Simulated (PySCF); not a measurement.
```xyz
3

O      1.3179    -0.2489     0.0000
Si    -0.0043     0.5193     0.0000
H     -1.3136    -0.2705     0.0000
```

Charge 0, multiplicity 2.

Q: Give the Mulliken and meta-Löwdin atomic charges from PySCF with PBE-D3(BJ)/def2-TZVP // r2SCAN-D4/def2-TZVP.

A: 
```tsv
atom	Mulliken (e)	meta-Löwdin (e)
O1	-0.36	-0.64
Si2	0.34	0.70
H3	0.02	-0.06
```
